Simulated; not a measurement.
All-electron atom: No in [Rn] 5f14 7s2. Calculated with a radial shooting solver on a logarithmic mesh with Libxc functionals: scalar-relativistic Kohn-Sham, PBEsol, spin-polarised, spherical densities, point nucleus.

Unscreened Slater integrals over Kohn-Sham orbitals (hartree). They are taken over the spin-up orbitals.

| integral | value |
|---|---|
| F0(7s,7s) | 0.24171 |
| F0(7s,5f) | 0.31096 |
| G3(7s,5f) | 0.014073 |
| F0(7s,6p) | 0.30212 |
| G1(7s,6p) | 0.029639 |
| F0(7s,6s) | 0.30861 |
| G0(7s,6s) | 0.0093777 |
| F0(5f,5f) | 0.86886 |
| F2(5f,5f) | 0.42421 |
| F4(5f,5f) | 0.27558 |
| F6(5f,5f) | 0.20198 |
| F0(5f,6p) | 0.66042 |
| F2(5f,6p) | 0.27853 |
| G2(5f,6p) | 0.17661 |
| G4(5f,6p) | 0.12972 |
| F0(5f,6s) | 0.78944 |
| G3(5f,6s) | 0.23846 |
| F0(6p,6p) | 0.57613 |
| F2(6p,6p) | 0.31247 |
| F0(6p,6s) | 0.64176 |
| G1(6p,6s) | 0.38020 |
| F0(6s,6s) | 0.74732 |

The calculation behind this took 0.4 s of wall time on one thread (processor not recorded).
